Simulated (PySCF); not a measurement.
Isomers of C4H12OSSi.

All values: PBE0/pcSseg-1 (PySCF) at GFN2-xTB geometries, gas phase, one conformer each.

**Question.** Rank by the lowest Hirshfeld charge on any atom, highest value first.
A. `[CH3:1][CH2:2][S:3][SiH2:4][CH2:5][O:6][CH3:7]` with C1–C2–S3–Si4 80°, C2–S3–Si4–C5 174°, S3–Si4–C5–O6 -177°, Si4–C5–O6–C7 -179°
B. `[CH3:1][CH2:2][CH2:3][Si@@H:4]([SH:5])[O:6][CH3:7]` with C1–C2–C3–Si4 63°, C2–C3–Si4–S5 44°, C3–Si4–S5–H 61°, C3–Si4–O6–C7 -175°
C. `[CH3:1][S:2][SiH2:3][O:4][CH:5]([CH3:6])[CH3:7]` with C1–S2–Si3–O4 179°, S2–Si3–O4–C5 177°, Si3–O4–C5–C6 144°
D. `[CH3:1][CH2:2][C@@H:3]([SH:4])[CH2:5][SiH2:6][OH:7]` with C1–C2–C3–S4 62°, C2–C3–S4–H 66°, C2–C3–C5–Si6 174°, C3–C5–Si6–O7 66°, C5–Si6–O7–H -42°

**Answer.** A (-0.145 e), C (-0.211 e), B (-0.227 e), D (-0.322 e).

**Question.** Rank by the lowest IAO charge on any atom, lowest value first.
A. `[CH3:1][CH2:2][C@@H:3]([SH:4])[CH2:5][SiH2:6][OH:7]` with C1–C2–C3–S4 62°, C2–C3–S4–H 66°, C2–C3–C5–Si6 174°, C3–C5–Si6–O7 66°, C5–Si6–O7–H -42°
B. `[CH3:1][CH2:2][S:3][SiH2:4][CH2:5][O:6][CH3:7]` with C1–C2–S3–Si4 80°, C2–S3–Si4–C5 174°, S3–Si4–C5–O6 -177°, Si4–C5–O6–C7 -179°
C. `[CH3:1][S:2][SiH2:3][O:4][CH:5]([CH3:6])[CH3:7]` with C1–S2–Si3–O4 179°, S2–Si3–O4–C5 177°, Si3–O4–C5–C6 144°

**Answer.** A (-0.803 e), C (-0.645 e), B (-0.418 e).

**Question.** Rank by dipole moment, lowest first.
A. `[CH3:1][CH2:2][CH2:3][Si@@H:4]([SH:5])[O:6][CH3:7]` with C1–C2–C3–Si4 63°, C2–C3–Si4–S5 44°, C3–Si4–S5–H 61°, C3–Si4–O6–C7 -175°
B. `[CH3:1][CH2:2][C@@H:3]([SH:4])[CH2:5][SiH2:6][OH:7]` with C1–C2–C3–S4 62°, C2–C3–S4–H 66°, C2–C3–C5–Si6 174°, C3–C5–Si6–O7 66°, C5–Si6–O7–H -42°
C. `[CH3:1][S:2][SiH2:3][O:4][CH:5]([CH3:6])[CH3:7]` with C1–S2–Si3–O4 179°, S2–Si3–O4–C5 177°, Si3–O4–C5–C6 144°
D. `[CH3:1][CH2:2][S:3][SiH2:4][CH2:5][O:6][CH3:7]` with C1–C2–S3–Si4 80°, C2–S3–Si4–C5 174°, S3–Si4–C5–O6 -177°, Si4–C5–O6–C7 -179°

**Answer.** D (0.35 D), A (1.33 D), C (2.25 D), B (2.69 D).

All values together:

```tsv
SMILES	μ (D)	HOMO (eV)	LUMO (eV)	lowest IAO charge (e)	highest IAO charge (e)	lowest Hirshfeld charge (e)	highest Hirshfeld charge (e)
CCC[Si@@H](S)OC	1.33	-7.36	0.75	-0.634 (O)	+1.044 (Si)	-0.227 (O)	+0.396 (Si)
CC[C@@H](S)C[SiH2]O	2.69	-7.21	0.34	-0.803 (O)	+1.017 (Si)	-0.322 (O)	+0.389 (Si)
CCS[SiH2]COC	0.35	-6.75	0.36	-0.418 (C)	+0.714 (Si)	-0.145 (O)	+0.311 (Si)
CS[SiH2]OC(C)C	2.25	-6.68	0.08	-0.645 (O)	+0.951 (Si)	-0.211 (O)	+0.358 (Si)
```

Conformers: `[CH3:1][CH2:2][CH2:3][Si@@H:4]([SH:5])[O:6][CH3:7]` with C1–C2–C3–Si4 63°, C2–C3–Si4–S5 44°, C3–Si4–S5–H 61°, C3–Si4–O6–C7 -175°; `[CH3:1][CH2:2][C@@H:3]([SH:4])[CH2:5][SiH2:6][OH:7]` with C1–C2–C3–S4 62°, C2–C3–S4–H 66°, C2–C3–C5–Si6 174°, C3–C5–Si6–O7 66°, C5–Si6–O7–H -42°; `[CH3:1][CH2:2][S:3][SiH2:4][CH2:5][O:6][CH3:7]` with C1–C2–S3–Si4 80°, C2–S3–Si4–C5 174°, S3–Si4–C5–O6 -177°, Si4–C5–O6–C7 -179°; `[CH3:1][S:2][SiH2:3][O:4][CH:5]([CH3:6])[CH3:7]` with C1–S2–Si3–O4 179°, S2–Si3–O4–C5 177°, Si3–O4–C5–C6 144°.

Time and hardware: 4 timed runs behind this (PBE0/pcSseg-1 NMR shielding; inputs of 19 atoms) took 41 to 83 s of wall time each, on one thread of various Arm Neoverse and Intel Xeon processors. The hosts were shared with other jobs.
